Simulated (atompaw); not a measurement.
**Scattering properties, PAW (atompaw) potential for nobelium (No)**

```
Element                 : nobelium
Generator               : atompaw 4.2.0.5
Type                    : PAW
Functional              : PBEsol
Relativity              : scalar-relativistic
Frozen core             : [Xe] 4f14 5d10
Valence charge          : 24
Reference configuration : 5f14 6s2 6p6 6d0 7s1 7p1
Partial waves           : 6s (bound): rc 2.15 bohr; 7s (bound): rc 3.00 bohr; 6p (bound): rc 1.85 bohr; 7p (bound): rc 3.00 bohr; 6d (bound, empty): rc 3.00 bohr; 6d channel at 1 Ry: rc 3.00 bohr; 5f (bound): rc 1.60 bohr; 5f channel at 0.35 Ry: rc 1.60 bohr
Local potential         : vpsmatchnc scheme with l = 4 at 0 Ry, radius 2.45 bohr
Core correction         : smooth core density matched at 1.75 bohr
Augmentation charge     : besselshape compensation charge, radius 2.40 bohr; PAW radius 3.00 bohr; waves and projectors: custom polynom vanderbiltortho
```

The phase is arctan(r·u′/u) with u = r·R(r), unwrapped; energies in Ry, scanned from -7 to 5 Ry. A pole is an energy at which the radial function vanishes at the test radius. The pseudo phase is shifted by a multiple of π to meet the all-electron one at the reference energy, and phase errors are pseudo minus all-electron; the curves can meet again beyond the range given. Levels narrower than the energy grid can be missing from the lists of poles.

Problem. For each channel, where are the poles, and over which energies does the pseudopotential scatter like the atom?

Solution.

```json
{"channel": "s", "radius (bohr)": "3.00", "reference energy (Ry)": "-0.40", "poles, all-electron": "-4.86, 1.56", "poles, pseudo": "-4.86, 0.97, 2.35", "unbroken range about the reference energy with phases within 0.05 rad": "below 0.7", "phase error 1 Ry above the reference energy (rad)": "-0.036"}
{"channel": "p", "radius (bohr)": "3.00", "reference energy (Ry)": "-0.12", "poles, all-electron": "-1.93, 3.48", "poles, pseudo": "-1.93, 1.81", "unbroken range about the reference energy with phases within 0.05 rad": "below 0.5", "phase error 1 Ry above the reference energy (rad)": "-0.202"}
{"channel": "d", "radius (bohr)": "3.00", "reference energy (Ry)": "-0.11", "poles, all-electron": "0.75", "poles, pseudo": "0.75", "unbroken range about the reference energy with phases within 0.05 rad": "below 2.9", "phase error 1 Ry above the reference energy (rad)": "-0.000"}
{"channel": "f", "radius (bohr)": "3.00", "reference energy (Ry)": "-0.58", "poles, all-electron": "-0.55, 3.65", "poles, pseudo": "-0.55, 3.66", "unbroken range about the reference energy with phases within 0.05 rad": "the whole range", "phase error 1 Ry above the reference energy (rad)": "+0.000"}
```

Phases in the s channel:

```json
{"E (Ry)": "-7.00", "all-electron": "1.435", "pseudo": "1.435"}
{"E (Ry)": "-6.76", "all-electron": "1.432", "pseudo": "1.432"}
{"E (Ry)": "-6.52", "all-electron": "1.429", "pseudo": "1.429"}
{"E (Ry)": "-6.28", "all-electron": "1.425", "pseudo": "1.425"}
{"E (Ry)": "-6.04", "all-electron": "1.421", "pseudo": "1.421"}
{"E (Ry)": "-5.80", "all-electron": "1.417", "pseudo": "1.417"}
{"E (Ry)": "-5.56", "all-electron": "1.412", "pseudo": "1.411"}
{"E (Ry)": "-5.32", "all-electron": "1.405", "pseudo": "1.404"}
{"E (Ry)": "-5.08", "all-electron": "1.390", "pseudo": "1.390"}
{"E (Ry)": "-4.84", "all-electron": "-1.644", "pseudo": "-1.644"}
{"E (Ry)": "-4.60", "all-electron": "-1.730", "pseudo": "-1.730"}
{"E (Ry)": "-4.36", "all-electron": "-1.742", "pseudo": "-1.742"}
{"E (Ry)": "-4.12", "all-electron": "-1.750", "pseudo": "-1.751"}
{"E (Ry)": "-3.88", "all-electron": "-1.759", "pseudo": "-1.760"}
{"E (Ry)": "-3.64", "all-electron": "-1.768", "pseudo": "-1.769"}
{"E (Ry)": "-3.40", "all-electron": "-1.778", "pseudo": "-1.779"}
{"E (Ry)": "-3.16", "all-electron": "-1.789", "pseudo": "-1.790"}
{"E (Ry)": "-2.92", "all-electron": "-1.801", "pseudo": "-1.803"}
{"E (Ry)": "-2.68", "all-electron": "-1.816", "pseudo": "-1.818"}
{"E (Ry)": "-2.44", "all-electron": "-1.834", "pseudo": "-1.836"}
{"E (Ry)": "-2.20", "all-electron": "-1.856", "pseudo": "-1.859"}
{"E (Ry)": "-1.96", "all-electron": "-1.884", "pseudo": "-1.887"}
{"E (Ry)": "-1.72", "all-electron": "-1.921", "pseudo": "-1.923"}
{"E (Ry)": "-1.48", "all-electron": "-1.971", "pseudo": "-1.974"}
{"E (Ry)": "-1.24", "all-electron": "-2.044", "pseudo": "-2.048"}
{"E (Ry)": "-1.00", "all-electron": "-2.162", "pseudo": "-2.166"}
{"E (Ry)": "-0.76", "all-electron": "-2.373", "pseudo": "-2.376"}
{"E (Ry)": "-0.52", "all-electron": "-2.794", "pseudo": "-2.795"}
{"E (Ry)": "-0.28", "all-electron": "-3.484", "pseudo": "-3.485"}
{"E (Ry)": "-0.04", "all-electron": "-4.032", "pseudo": "-4.041"}
{"E (Ry)": "0.20", "all-electron": "-4.312", "pseudo": "-4.329"}
{"E (Ry)": "0.44", "all-electron": "-4.461", "pseudo": "-4.487"}
{"E (Ry)": "0.68", "all-electron": "-4.551", "pseudo": "-4.593"}
{"E (Ry)": "0.92", "all-electron": "-4.612", "pseudo": "-4.689"}
{"E (Ry)": "1.16", "all-electron": "-4.657", "pseudo": "-4.861"}
{"E (Ry)": "1.40", "all-electron": "-4.692", "pseudo": "-7.210"}
{"E (Ry)": "1.64", "all-electron": "-4.722", "pseudo": "-7.697"}
{"E (Ry)": "1.88", "all-electron": "-4.748", "pseudo": "-7.781"}
{"E (Ry)": "2.12", "all-electron": "-4.772", "pseudo": "-7.824"}
{"E (Ry)": "2.36", "all-electron": "-4.796", "pseudo": "-7.855"}
{"E (Ry)": "2.60", "all-electron": "-4.819", "pseudo": "-7.880"}
{"E (Ry)": "2.84", "all-electron": "-4.845", "pseudo": "-7.903"}
{"E (Ry)": "3.08", "all-electron": "-4.874", "pseudo": "-7.924"}
{"E (Ry)": "3.32", "all-electron": "-4.907", "pseudo": "-7.946"}
{"E (Ry)": "3.56", "all-electron": "-4.950", "pseudo": "-7.968"}
{"E (Ry)": "3.80", "all-electron": "-5.006", "pseudo": "-7.993"}
{"E (Ry)": "4.04", "all-electron": "-5.086", "pseudo": "-8.021"}
{"E (Ry)": "4.28", "all-electron": "-5.214", "pseudo": "-8.057"}
{"E (Ry)": "4.52", "all-electron": "-5.444", "pseudo": "-8.102"}
{"E (Ry)": "4.76", "all-electron": "-5.900", "pseudo": "-8.166"}
{"E (Ry)": "5.00", "all-electron": "-6.593", "pseudo": "-8.264"}
```

The atompaw run behind this took 29 s of wall time on one thread (processor not recorded).
